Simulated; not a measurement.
Pb4+, 78 electrons, occupied as [Kr] 4d10 4f14 5s1.5 5p6 5d10 5f0.5 (fractional occupations, a model configuration). Method: scalar-relativistic Kohn-Sham, SCAN, spin-polarised, spherical densities, finite nucleus; open shells are filled with parallel spins first (spin-orbit coupling, left out, can overturn this in heavy ions); meta-GGA in the generalised Kohn-Sham scheme; Fermi nuclear charge, rms radius 5.5012 fm; computed with a radial shooting solver on a logarithmic mesh with Libxc functionals.

Unscreened Slater integrals over Kohn-Sham orbitals (cm^-1). They are taken over the spin-up orbitals.

\begin{tabular}{lr}
integral & value \\ \hline
F0(5f,5f) & 67839 \\
F2(5f,5f) & 34172 \\
F4(5f,5f) & 21975 \\
F6(5f,5f) & 15977 \\
F0(5f,5d) & 86929 \\
F2(5f,5d) & 28359 \\
F4(5f,5d) & 15252 \\
G1(5f,5d) & 25143 \\
G3(5f,5d) & 15008 \\
G5(5f,5d) & 10491 \\
F0(5f,5p) & 88843 \\
F2(5f,5p) & 21929 \\
G2(5f,5p) & 10326 \\
G4(5f,5p) & 6915.3 \\
F0(5f,4f) & 91490 \\
F2(5f,4f) & 7897.8 \\
F4(5f,4f) & 2575.7 \\
F6(5f,4f) & 1492.2 \\
G0(5f,4f) & 1789.0 \\
G2(5f,4f) & 1985.4 \\
G4(5f,4f) & 1483.7 \\
G6(5f,4f) & 1136.7 \\
F0(5d,5d) & 160580 \\
F2(5d,5d) & 84668 \\
F4(5d,5d) & 56831 \\
F0(5d,5p) & 177860 \\
F2(5d,5p) & 90871 \\
G1(5d,5p) & 111240 \\
G3(5d,5p) & 69480 \\
F0(5d,4f) & 205640 \\
F2(5d,4f) & 51056 \\
F4(5d,4f) & 24170 \\
G1(5d,4f) & 15618 \\
G3(5d,4f) & 15458 \\
G5(5d,4f) & 12597 \\
F0(5p,5p) & 203600 \\
F2(5p,5p) & 110130 \\
F0(5p,4f) & 250900 \\
F2(5p,4f) & 77724 \\
G2(5p,4f) & 27362 \\
G4(5p,4f) & 23821 \\
F0(4f,4f) & 441640 \\
F2(4f,4f) & 222200 \\
F4(4f,4f) & 142160 \\
F6(4f,4f) & 103100 \\
\end{tabular}

Derived for the open shells (J is the average intra-shell exchange parameter used in DFT+U). 5f: F4/F2 = 0.643, F6/F2 = 0.468, J = (286 F2 + 195 F4 + 250 F6)/6435 = 2805 cm^-1.

Run time: the run behind this took 0.57 s of wall time on one thread (processor not recorded).
